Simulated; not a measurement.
Species: Th. Configuration: [Rn] 6d2 7s2. All-electron calculation, scalar-relativistic Kohn-Sham, PBE, spin-unpolarised, spherical densities, finite nucleus; Fermi nuclear charge, rms radius 5.7848 fm. Program: a radial shooting solver on a logarithmic mesh with Libxc functionals.

Radial electron density D(r) = 4 pi r^2 rho(r):

r (bohr),D(r) (e/bohr)
0.002772,66.33
0.003787,88.19
0.005215,110.2
0.007182,125.7
0.00989,128.5
0.01362,119.6
0.01876,113.9
0.02583,131.6
0.03557,165.8
0.04899,172.4
0.06746,144.0
0.09216,147.7
0.1269,167.5
0.1748,121.1
0.2407,105.3
0.3315,115.9
0.4565,63.88
0.6286,38.19
0.8657,27.85
1.192,13.37
1.642,8.034
2.261,4.139
3.089,1.856
4.254,0.9008
5.858,0.2706
8.067,0.03545
11.11,0.001569

D(r) has 4 maxima, at r = 0.00898, 0.0438, 0.122, 0.304 bohr, and minima at 0.0179, 0.0773, 0.215 bohr, inside which lie 1.85, 10.88, 30.00 electrons.

Cost: the calculation behind this took 0.16 s of wall time on one thread (processor not recorded).
